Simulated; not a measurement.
Species: neutral europium. Configuration: [Xe] 4f7 6s2 (the NIST ground configuration). Calculated with a radial shooting solver on a logarithmic mesh with Libxc functionals: scalar-relativistic Kohn-Sham, r2SCAN, spin-polarised, spherical densities, finite nucleus; open shells are filled with parallel spins first (spin-orbit coupling, left out, can overturn this in heavy ions); meta-GGA in the generalised Kohn-Sham scheme; Fermi nuclear charge, rms radius 5.1115 fm.

Unscreened Slater integrals over Kohn-Sham orbitals (cm^-1). They are taken over the spin-up orbitals.

| integral | value |
|---|---|
| F0(6s,6s) | 46769 |
| F0(6s,4f) | 60777 |
| G3(6s,4f) | 2051.6 |
| F0(6s,5p) | 58724 |
| G1(6s,5p) | 3757.9 |
| F0(6s,5s) | 59461 |
| G0(6s,5s) | 1972.3 |
| F0(4f,4f) | 220280 |
| F2(4f,4f) | 101670 |
| F4(4f,4f) | 63234 |
| F6(4f,4f) | 45340 |
| F0(4f,5p) | 145480 |
| F2(4f,5p) | 51827 |
| G2(4f,5p) | 29310 |
| G4(4f,5p) | 22086 |
| F0(4f,5s) | 163670 |
| G3(4f,5s) | 33291 |
| F0(5p,5p) | 122970 |
| F2(5p,5p) | 66022 |
| F0(5p,5s) | 131960 |
| G1(5p,5s) | 87957 |
| F0(5s,5s) | 143780 |

Derived for the open shells (J is the average intra-shell exchange parameter used in DFT+U). 4f: F4/F2 = 0.622, F6/F2 = 0.446, J = (286 F2 + 195 F4 + 250 F6)/6435 = 8196 cm^-1.

The calculation behind this needed 0.68 s of wall time on one thread (processor not recorded).
